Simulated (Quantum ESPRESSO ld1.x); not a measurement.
Species: Hf. Configuration: [Xe] 4f14 5d2.5 6s1.5 (fractional occupations, a model configuration).

Calculated with ld1.x of Quantum ESPRESSO 7.5: scalar-relativistic Kohn-Sham, PW91, spin-unpolarised, spherical densities, point nucleus.

Energy parts (hartree):
| part | energy |
|---|---|
| total | -15079.738 |
| kinetic | 16524.880 |
| electron-nucleus | -37204.189 |
| Hartree | 5908.750 |
| exchange-correlation | -309.179 |

Orbitals (lengths in bohr, moments of r in powers of bohr):
orbital  occ.  eigenvalue (hartree)      <r^2>       <r^4>      <r>   <1/r>
1s          2            -2399.4881  0.0004948   6.616e-07  0.01898   83.84
2s          2             -410.3355   0.007639   0.0001006  0.08036   19.57
2p          6             -360.2847   0.006283  0.00007814  0.07172   17.85
3s          2              -93.4740    0.04976    0.003730   0.2086   7.240
3p          6              -78.5242    0.05040    0.003986   0.2085   6.712
3d         10              -60.8351    0.04186    0.003093   0.1890   6.350
4s          2              -18.8084     0.2475     0.08904   0.4682   3.068
4p          6              -13.9043     0.2818      0.1187   0.4976   2.792
4d         10               -7.5690     0.3323      0.1797   0.5351   2.476
5s          2               -2.4370      1.452       3.144    1.136   1.172
5p          6               -1.2834      2.061       6.717    1.345  0.9728
4f         14               -0.5932     0.5969      0.9923   0.6777   1.917
6s        1.5               -0.1818      13.94       318.0    3.490  0.3612
5d        2.5               -0.0863      8.634       183.8    2.604  0.5240

The highest occupied level is 5d at -2.347 eV. Summed over all electrons, <r^2> = 72.51 bohr^2, which gives a Langevin (diamagnetic) susceptibility term of -57.4 x 10^-6 cm^3/mol. The density falls to 0.001 e/bohr^3 at r = 4.95 bohr.

Time and hardware: the calculation behind this took 0.83 s (wall time) on one thread (processor not recorded).
